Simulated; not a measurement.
Reactions of CH6GeSSi, SMILES `[SiH3][C](=S)[GeH3]`.

Calculated with an electronic-structure code (gas phase, PBE0-D4/def2-TZVP geometries, no zero-point term in ΔE). CCSD(T)/CBS is the MP2 limit (def2-TZVPP, def2-QZVPP) plus CCSD(T) − MP2 in def2-TZVPP, frozen cores. This one scheme is used for every species. DFT in def2-TZVPP. B3LYP here is the variant with VWN-RPA as its local correlation; programs differ in this. def2 core potentials past Kr. For Ge, In, Sn outer-core shells are correlated without core-valence functions, which leaves a few kJ/mol of doubt a bond. Scalar relativity is left out up to krypton. Each species was taken in one conformer, which may not be the lowest.

| reaction | CCSD/CBS(def2) (kJ/mol) | B3LYP-D4 (kJ/mol) | PBE-D4 (kJ/mol) | MP2/CBS(def2) (kJ/mol) | CCSD(T)/CBS(def2) (kJ/mol) |
| --- | --- | --- | --- | --- | --- |
| `[SiH3][C](=S)[GeH3]` + `CNC` → `C[N](C)[GeH3]` + `[SiH3]C=S` | -11 | -9 | -3 | -8 | -9 |
| `[SiH3][C](=S)[GeH3]` + `C=CCC` → `C=C[CH2][GeH3]` + `CC([SiH3])=S` | -19 | -22 | -25 | -21 | -19 |
| `[SiH3][C](=S)[GeH3]` + `C[O][InH][CH3]` → `[CH3][InH][O][SiH3]` + `C[C](=S)[GeH3]` | -199 | -190 | -178 | -204 | -196 |
| `[SiH3][C](=S)[GeH3]` + `C=C(F)S` → `C=C(F)S[SiH3]` + `S=[CH][GeH3]` | -62 | -60 | -60 | -61 | -60 |
| `[SiH3][C](=S)[GeH3]` + `O[Si]1(Cl)CO1` → `[SiH3]O[Si]1(Cl)CO1` + `S=[CH][GeH3]` | -109 | -106 | -87 | -101 | -103 |
| `[SiH3][C](=S)[GeH3]` + `C[SiH](N)O` → `C[SiH](N)O[SiH3]` + `S=[CH][GeH3]` | -112 | -111 | -93 | -105 | -107 |
| `[SiH3][C](=S)[GeH3]` + `N=CF` → `F/C=N/[SiH3]` + `S=[CH][GeH3]` | -50 | -51 | -42 | -48 | -47 |
| `[SiH3][C](=S)[GeH3]` + `N[SiH2]S` → `N[SiH2][S][GeH3]` + `[SiH3]C=S` | -64 | -64 | -63 | -62 | -62 |
| `[SiH3][C](=S)[GeH3]` + `[NH2][Sn][OH]` → `[NH2][Sn][O][SiH3]` + `S=[CH][GeH3]` | -115 | -113 | -96 | -109 | -111 |
| `[SiH3][C](=S)[GeH3]` + `CBS` → `CB[S][GeH3]` + `[SiH3]C=S` | -53 | -53 | -51 | -50 | -51 |

Largest T1 diagnostic: 0.017, for `[NH2][Sn][OH]`.

Wall times of runs on species here (5 to 14 atoms): PBE-D4/def2-TZVPP single point (25 runs), 0.8 to 10 s each on 2 to 4 threads, plus one NVIDIA H100 GPU for one of the runs; CCSD(T)/def2-QZVPP single point, 5.7 min on 2 threads. They ran on various AMD EPYC, Arm Neoverse and Intel Xeon processors (where recorded). Some hosts and some GPUs were shared with other jobs. The program was a development build.
